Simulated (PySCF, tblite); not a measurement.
Isomers of C5H9OSi (doublet state). Level: GFN2-xTB in tblite, geometry and Hessian alike; calculated harmonic values, unscaled, isolated species. The method is semi-empirical: single wavenumbers can be off by several per cent or more. Modes of hydrogen on silicon can be 10 to 20 % off. One conformer each. Open shells enter through the occupations alone, without spin polarisation, and single modes of such species can be off by tens of per cent.

Electronic energies: B3LYP/pcH-1 single points on the GFN2-xTB geometries (PySCF, gas phase).

| SMILES | electronic energy, lowest = 0 (kcal/mol) |
| --- | --- |
| OC[C@@H]1C=CC[SiH]1 | 19.6 |
| [SiH3]O[C@H]1[CH]C=CC1 | 0.0 |
| [SiH3]O[C@H]1[CH]CC=C1 | 14.6 |

**Question.** How do GFN2-xTB zero-point energies change the relative energies?

**Answer.** 
```
                SMILES  ZPE (kcal/mol)  of it from modes above 1550 cm⁻¹  electronic (kcal/mol)  with ZPE, lowest = 0 (kcal/mol)  lowest mode (cm⁻¹)  rings
[SiH3]O[C@H]1[CH]C=CC1            74.7                              35.6                    0.0                              0.0                  19      1
[SiH3]O[C@H]1[CH]CC=C1            73.9                              37.7                   14.6                             13.8                  25      1
   OC[C@@H]1C=CC[SiH]1            78.9                              40.4                   19.6                             23.7                  51      1
```

The zero-point energies span 5.0 kcal/mol, from `[SiH3]O[C@H]1[CH]CC=C1` to `OC[C@@H]1C=CC[SiH]1`. The order is unchanged.

**Question.** And how do the electronic energies of GFN2-xTB itself compare?

**Answer.** `[SiH3]O[C@H]1[CH]C=CC1` 0.0; `[SiH3]O[C@H]1[CH]CC=C1` 17.1; `OC[C@@H]1C=CC[SiH]1` 54.8 kcal/mol, lowest = 0. Against the energies above, taken from the same isomer `[SiH3]O[C@H]1[CH]C=CC1`, the largest difference is 35.2 kcal/mol.

Wall-clock times with 16 atoms in the input: PySCF (3 runs), 75 s to 2 min each. They ran on one thread of various Arm Neoverse processors. The times give a sense of scale. The hosts were shared, so the times are rough.
